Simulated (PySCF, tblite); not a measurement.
Compound: C₂H₅AlOSi.
SMILES: `C#[C][AlH][O][SiH3]`

Jobs on this species (10 atoms, 52 electrons) with PySCF (density fitting). Hardware of each: one thread of an x86-64 server, shared host. Other jobs ran on the host; a repeat could differ by tens of per cent or more.

```tsv
level and settings	work	basis functions	SCF cycles	wall time
B3LYP/pcSseg-2	shieldings	264	?	?
delta-SCF UKS SCAN, pcX-2 on the ionised atom, pcseg-1 elsewhere, spin-free X2C	ΔSCF core ionisation, 7 holes	145	114	25 s
PBE0-D3(BJ)/def2-SVP, grid level 1	geometry optimisation from a GFN2-xTB start	103	56	19 s
B3LYP/def2-SVPD	10 singlets by full TDDFT, 4 Tamm–Dancoff triplets, polarisability, ΔSCF ions	151	14	66 s
PBE0/pcSseg-1	shieldings, charges and field gradients	124	14	7.0 s
```

Fill in the missing figures.

- B3LYP/pcSseg-2; shieldings: 19 s, 14 SCF cycles

What do all jobs in the table cost together?

About 2.3 min; the longest takes about 49 % of that, and about 9.4 times as long as the shortest.


C2H8OSeSi.
SMILES: `CO[Si@@H](C)[SeH]`

Jobs on this species (13 atoms, 76 electrons) with PySCF (density fitting) and tblite. Hardware of each: an Intel Xeon at 2.50 GHz with one thread, on a shared host. Other jobs ran on the host; a repeat could differ by tens of per cent or more.

All jobs:

| level and settings | work | basis functions | SCF cycles | wall time |
| --- | --- | --- | --- | --- |
| GFN2-xTB | Hessian by finite differences | – | – | – |
| GFN2-xTB | L-BFGS relaxation | – | – | – |
| PBE0/pcSseg-1 | shieldings, charges and field gradients | 156 | 11 | 54 s |

Species: C4H5BrCl2Si.
Numbering: `[Cl:1][C:2]1=[C:3]([Si@H:4]([Cl:5])[Br:6])[CH2:7][CH2:8]1` (hydrogens: H9 on Si4; H10, H11 on C7; H12, H13 on C8)

Jobs on this species (13 atoms, 112 electrons) with PySCF (density fitting) and tblite. Hardware of each: one thread of an Intel Xeon at 2.50 GHz, shared host. Times come from a shared host and carry two figures at best.

```
level and settings                                                             work  basis functions  SCF cycles  wall time
     PBE0/pcSseg-1  shieldings, ring-centre shieldings, charges and field gradients              206           ?          ?
          GFN2-xTB                                    Hessian by finite differences                –           –          –
          GFN2-xTB                                                L-BFGS relaxation                –           –          –
```

**Question.** Fill in the missing figures.

**Answer.** 
- PBE0/pcSseg-1; shieldings, ring-centre shieldings, charges and field gradients: 99 s, 12 SCF cycles
